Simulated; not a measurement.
All-electron atom: V I in [Ar] 3d3 4s2.

Method: scalar-relativistic Kohn-Sham, LDA (Slater exchange, Perdew-Wang correlation), spin-polarised, spherical densities, finite nucleus; open shells are filled with parallel spins first; Fermi nuclear charge, rms radius 3.6002 fm; computed with a radial shooting solver on a logarithmic mesh with Libxc functionals.

Energy parts (eV):
total: -25772.496
kinetic: 25997.363
electron-nucleus: -61402.663
Hartree: 10808.534
exchange-correlation: -1175.730

Orbitals (lengths in bohr, moments of r in powers of bohr):
| orbital | occ. | eigenvalue (eV) | <1/r> | <r> | <r^2> |
|---|---|---|---|---|---|
| 1s up | 1 | -5350.650 | 22.79 | 0.06657 | 0.005959 |
| 1s down | 1 | -5350.649 | 22.79 | 0.06657 | 0.005959 |
| 2s up | 1 | -601.0630 | 4.783 | 0.3093 | 0.1131 |
| 2s down | 1 | -600.0205 | 4.789 | 0.3089 | 0.1128 |
| 2p up | 3 | -502.7041 | 4.693 | 0.2747 | 0.09302 |
| 2p down | 3 | -501.8914 | 4.699 | 0.2743 | 0.09272 |
| 3s up | 1 | -70.7203 | 1.487 | 0.9502 | 1.043 |
| 3s down | 1 | -68.0414 | 1.484 | 0.9520 | 1.048 |
| 3p up | 3 | -44.8381 | 1.354 | 1.017 | 1.222 |
| 3p down | 3 | -42.2145 | 1.349 | 1.021 | 1.234 |
| 3d up | 3 | -6.1765 | 0.9712 | 1.414 | 2.679 |
| 3d down | 0 | -3.9176 | 0.9248 | 1.542 | 3.323 |
| 4s up | 1 | -5.1281 | 0.4020 | 3.255 | 12.25 |
| 4s down | 1 | -4.4333 | 0.3766 | 3.449 | 13.78 |

The highest occupied level is 4s down at -4.433 eV. The density falls to 0.001 e/bohr^3 at r = 4.72 bohr. For comparison, the ionisation energy in NIST's Atomic Spectra Database is 6.746 eV (measured). In exact Kohn-Sham theory the highest level is minus the ionisation energy, but local and semilocal functionals leave it too shallow, through self-interaction and a potential that decays too fast; potentials with the right tail come closer. Spin moment in Bohr magnetons: 3.

The run behind this took 0.13 s of wall time on one thread of Intel Xeon Platinum 8375C. The host was shared with other jobs, which can slow a run.
